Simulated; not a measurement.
Reactions of `OC(F)(S)[SiH2]Cl`.

Computed with an electronic-structure code on PBE0-D4/def2-TZVP structures; ΔE is electronic, products minus reactants. CCSD(T)/CBS is the MP2 limit (def2-TZVPP, def2-QZVPP) plus CCSD(T) − MP2 in def2-TZVPP, frozen cores. This one scheme is used for every species. Double bonds are as drawn, so ΔE can hold a change between cis and trans. Functionals use def2-TZVPP. Each species was taken in one conformer, which may not be the lowest.

```json
{"reaction": "`OC(F)(S)[SiH2]Cl` + `N[SiH2]CCl` → `OC(F)([SiH3])S` + `N[SiH](Cl)CCl`", "CCSD(T)/CBS(def2) (kJ/mol)": "-27"}
{"reaction": "`OC(F)(S)[SiH2]Cl` + H₂ → `OC(F)([SiH3])S` + HCl", "CCSD(T)/CBS(def2) (kJ/mol)": "68"}
{"reaction": "`OC(F)(S)[SiH2]Cl` + H–F → `OC(F)(F)[SiH2]Cl` + H₂S", "CCSD(T)/CBS(def2) (kJ/mol)": "?"}
{"reaction": "`OC(F)(S)[SiH2]Cl` + `[SiH3]/C=C/[SiH3]` → `[SiH3]/C=C\\[SiH2]Cl` + `OC(F)([SiH3])S`", "CCSD(T)/CBS(def2) (kJ/mol)": "-2"}
{"reaction": "`OC(F)(S)[SiH2]Cl` + `CO[SiH](F)O[SiH3]` → `CO[SiH](F)O[SiH2]Cl` + `OC(F)([SiH3])S`", "CCSD(T)/CBS(def2) (kJ/mol)": "-21"}
{"reaction": "`OC(F)(S)[SiH2]Cl` + `N/C=C/[SiH3]` → `N/C=C/[SiH2]Cl` + `OC(F)([SiH3])S`", "CCSD(T)/CBS(def2) (kJ/mol)": "-18"}
{"reaction": "`OC(F)(S)[SiH2]Cl` + `[NH2][AlH][CH2][SiH3]` → `[NH2][AlH][CH2][SiH2]Cl` + `OC(F)([SiH3])S`", "CCSD(T)/CBS(def2) (kJ/mol)": "?"}
{"reaction": "`OC(F)(S)[SiH2]Cl` → `O[Si](F)(Cl)CS`", "CCSD(T)/CBS(def2) (kJ/mol)": "?"}
{"reaction": "`OC(F)(S)[SiH2]Cl` + SiH₄ → `OC(F)([SiH3])S` + `[SiH3]Cl`", "CCSD(T)/CBS(def2) (kJ/mol)": "-4"}
{"reaction": "`OC(F)(S)[SiH2]Cl` + CH₄ → `CC(O)(F)S` + `[SiH3]Cl`", "CCSD(T)/CBS(def2) (kJ/mol)": "-5"}
```

Task: Fill in the missing values. (Best estimate.)

Result: The calculation gave: `OC(F)(S)[SiH2]Cl` + H–F → `OC(F)(F)[SiH2]Cl` + H₂S: -13.3 kJ/mol; `OC(F)(S)[SiH2]Cl` + `[NH2][AlH][CH2][SiH3]` → `[NH2][AlH][CH2][SiH2]Cl` + `OC(F)([SiH3])S`: -19.8 kJ/mol; `OC(F)(S)[SiH2]Cl` → `O[Si](F)(Cl)CS`: -425.8 kJ/mol.

Largest T1 diagnostic: 0.013, for `OC(F)([SiH3])S`.

Wall times of runs on species here (2 to 13 atoms): PBE0-D4/def2-TZVPP single point (22 runs), 0.05 to 8 s each on 2 to 4 threads, plus one NVIDIA H100 GPU for 2 of the runs; CCSD(T)/def2-TZVPP single point (22 runs), 0.1 s to 5.3 min each on 2 to 4 threads, plus one NVIDIA H100 GPU for 3 of the runs. They ran on various AMD EPYC, Arm Neoverse and Intel Xeon processors (where recorded). Some hosts and some GPUs were shared with other jobs. The program was a development build.
